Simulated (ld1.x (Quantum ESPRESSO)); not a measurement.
**Building the PAW potential for oxygen (O) (PBEsol, fully relativistic).**

* Element: O
* Generator: ld1.x (Quantum ESPRESSO) 7.5
* Type: PAW
* Functional: PBEsol
* Relativity: fully relativistic
* Frozen core: [He]
* Valence charge: 6
* Reference configuration: 2s2 2p3.5 (charge +0.5)
* Partial waves: 2s (bound): rcut 0.65, rcutus 0.80 bohr; 2s channel at -0.15 Ry: rcut 0.65, rcutus 0.80 bohr; 2p (bound): rcut 1.60, rcutus 1.80 bohr; 2p channel at -0.05 Ry: rcut 1.60, rcutus 1.80 bohr; 3d channel at 0.15 Ry: rcut 1.45, rcutus 1.85 bohr; 3d channel at 1.95 Ry: rcut 1.45, rcutus 1.85 bohr
* Local potential: all-electron potential smoothed inside 1.35 bohr (lloc = -1)
* Core correction: a·sin(br)/r model core, default radius (core density twice the valence density)
* Augmentation charge: BESSEL, radius 0.55 bohr

Open shells are filled in proportion to 2j + 1 (rel_dist='average').

All-electron outer shells of the reference configuration (PBEsol, scalar-relativistic, ld1.x):

| shell | level (eV) | outermost node (bohr) | outermost maximum (bohr) |
| --- | --- | --- | --- |
| 2s | -31.23 | 0.28 | 0.87 |
| 2p | -16.21 | – | 0.81 |

Q: Tests: 2s2 2p4; 2s2 2p3; 2s2 2p2; 2s1 2p5; 2s2 2p4.3; 2s1 2p4; 2s0 2p6. Which has the largest error in its energy relative to the reference configuration, and how large is it?

A: 2s0 2p6, with +39 meV (all-electron minus pseudo) on +23.49 eV.

The ghost test of this file was not conclusive.

Cost: the run behind this took 1.8 s (wall time) on one thread (processor not recorded).
